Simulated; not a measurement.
Fractional charge and spin in the 6d shell of hassium: the spin-up occupation runs from 2 to 3 and the spin-down occupation from 2 to 3; the fullest corner is Hs+, [Rn] 5f14 7s(up 0.5, down 0.5) 6d(up 3, down 3). Calculated with a radial shooting solver on a logarithmic mesh with Libxc functionals: scalar-relativistic Kohn-Sham, LDA (Slater exchange, Perdew-Wang correlation), spin-polarised, spherical densities, finite nucleus; Fermi nuclear charge, rms radius of each element as measured or else 0.836 A^(1/3) + 0.57 fm. Energy (eV) minus the two flat planes that join the four corners (they meet along the diagonal where the two added fractions sum to one electron); zero is where a piecewise linear energy would lie.

| down \ up | 2 | 2.25 | 2.5 | 2.75 | 3 |
|---|---|---|---|---|---|
| 2 | 0.000 | -1.018 | -1.349 | -1.005 | 0.000 |
| 2.25 | -1.018 | -1.313 | -0.936 | 0.101 | -0.921 |
| 2.5 | -1.349 | -0.936 | 0.135 | -0.856 | -1.218 |
| 2.75 | -1.005 | 0.101 | -0.856 | -1.185 | -0.905 |
| 3 | 0.000 | -0.921 | -1.218 | -0.905 | 0.000 |

Corners above the fullest one (they belong to Hs2+ and the next ion): (up 3, down 2) 18.098 eV, (up 2, down 3) 18.098 eV, (up 2, down 2) 47.014 eV. With half an added electron in each spin the energy lies 0.135 eV from the planes, and with half an added electron in spin up alone -1.349 eV. The planes are only a guide here: the flat-plane condition holds for ground states with one frontier orbital, while this shell is degenerate and averaged over m.

Time and hardware: 15 timed runs behind this needed 0.3 to 0.33 s of wall time each (median 0.31 s), on one thread (processor not recorded).
